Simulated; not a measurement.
The lutetium ion Lu3+, configuration [Kr] 4d10 4f14 5s2 5p5 6p1 (not the ground configuration). Method: non-relativistic Kohn-Sham, PBE, spin-polarised, spherical densities, point nucleus; open shells are filled with parallel spins first (spin-orbit coupling, left out, can overturn this in heavy ions); relativity is left out, which matters for an element this heavy; computed with a radial shooting solver on a logarithmic mesh with Libxc functionals.

Local quantities along the radius. ELF = 1/(1 + alpha^2) is the electron localisation function; alpha = (tau - tau_W)/tau_unif compares the Pauli kinetic energy density with that of the uniform gas (summed over spins); 4 pi r^2 rho is in e/bohr.

| r (bohr) | ELF | alpha | 4 pi r^2 rho |
|---|---|---|---|
| 0.0008222 | 1.000 | 0.02201 | 1.934 |
| 0.001114 | 0.999 | 0.02327 | 3.407 |
| 0.00151 | 0.999 | 0.02510 | 5.917 |
| 0.002047 | 0.999 | 0.02781 | 10.07 |
| 0.002796 | 0.999 | 0.03211 | 16.90 |
| 0.00379 | 0.998 | 0.03887 | 26.97 |
| 0.005136 | 0.997 | 0.05038 | 40.95 |
| 0.00696 | 0.995 | 0.07159 | 58.18 |
| 0.009433 | 0.987 | 0.1148 | 75.73 |
| 0.01278 | 0.956 | 0.2137 | 88.18 |
| 0.01733 | 0.825 | 0.4601 | 90.46 |
| 0.02348 | 0.500 | 1.000 | 84.61 |
| 0.03208 | 0.327 | 1.436 | 84.15 |
| 0.04348 | 0.504 | 0.9929 | 101.6 |
| 0.05892 | 0.713 | 0.6341 | 122.9 |
| 0.07986 | 0.628 | 0.7696 | 118.4 |
| 0.1082 | 0.371 | 1.303 | 100.4 |
| 0.1467 | 0.534 | 0.9339 | 108.5 |
| 0.1988 | 0.712 | 0.6353 | 107.3 |
| 0.2694 | 0.370 | 1.305 | 68.13 |
| 0.3681 | 0.410 | 1.201 | 60.61 |
| 0.4988 | 0.719 | 0.6245 | 66.57 |
| 0.676 | 0.556 | 0.8934 | 40.16 |
| 0.9162 | 0.308 | 1.497 | 18.66 |
| 1.242 | 0.502 | 0.9960 | 10.91 |
| 1.683 | 0.513 | 0.9746 | 4.691 |
| 2.281 | 0.076 | 3.484 | 1.165 |
| 3.091 | 0.184 | 2.103 | 0.5049 |
| 4.223 | 0.387 | 1.260 | 0.2397 |
| 5.723 | 0.086 | 3.261 | 0.03848 |
| 7.756 | 0.002 | 24.50 | 0.001374 |

On this mesh the ELF has minima near r = 0.032, 0.11, 0.32, 0.92, 2.7 bohr, which separate the shells, and maxima near 0.069 (0.71), 0.20 (0.71), 0.50 (0.72), 1.4 (0.58), 3.6 (0.39).

Cost: the run behind this took 0.33 s of wall time on one thread (processor not recorded).
